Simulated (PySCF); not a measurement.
Ga2(mu-Cl)2(H)4 (Cl₂Ga₂H₄), SMILES [Cl][GaH2].[GaH2][Cl] (of the two monomers; the molecule is their bridged dimer), neutral, multiplicity 1.

Geometry: B3LYP-D3(BJ)/def2-SVP. The isomer is the one that the SMILES or the coordinates give; other isomers of the formula were not compared.

These are PBE/def2-TZVP run with PySCF values and carry that method's errors.

Gas-phase values at a fixed geometry.

Question: Estimate the frontier levels, gap, dipole moment and polarisability. (An estimate is asked for; the answer gives what the named calculation found.)

Answer: 
```
Quantity                                                                                                        Value
---------------------------------------------------------------------------------------------  ----------------------
highest occupied level                                                                                       -7.18 eV
lowest empty level                                                                                           -1.81 eV
orbital gap                                                                                                   5.37 eV
dipole moment                                                                                                  0.01 D
quadrupole, principal values (traceless, Buckingham form, about the centre of nuclear charge)  -4.57, -1.12, 5.69 D·Å
mean static polarisability                                                                      85.3 bohr³ (12.64 Å³)
polarisability, principal values                                                               75.1, 81.0, 99.9 bohr³
```
